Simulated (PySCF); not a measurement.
Start geometry of Au(CO)F (`[O+]#[C-]->[Au][F]`) from GFN2-xTB (Å):
```
atom  x, y, z in Å
Au1    0.054   -0.068   -0.703
C2    -0.015   -0.009    1.071
O3    -0.042   -0.022    2.183
F4     0.087    0.009   -2.581
```

Question: What comes out of this run: PySCF, PBE0-D3(BJ)/def2-SVP geometry optimisation, gas phase, def2 core potentials past Kr?

Answer: 
```
atom  x, y, z in Å
Au1    0.040   -0.022   -0.742
C2    -0.009   -0.022    1.117
O3    -0.038   -0.024    2.249
F4     0.090   -0.022   -2.654
```

The energy falls by 16.9 kJ/mol over 4 energy and gradient evaluations, the largest force component goes from 0.0631 to 4.0e-04 Eh/bohr, and the atoms move by 0.065 Å rms after alignment. The bond that changes most is Au1–C2 (ends: gold bonded to C and F; carbon bonded to Au and O), which lengthens by 0.084 Å. Bonds longer at the end by more than 0.005 Å: 3 of 3; shorter: 0. Among the angles that change most is C2–Au1–F4, from 175.6° to 180.0°. The orientation of the end geometry is arbitrary; only internal coordinates are fixed.

The run used 74 basis functions and 32 SCF cycles in all. The run took 9.2 s wall on one thread of an Intel Xeon Platinum 8375C at 2.90 GHz, shared host with 96 logical CPUs at a one-minute load of 18, and the process peaked at 0.30 GiB of memory.

Whether it is a minimum is left open (no frequencies).
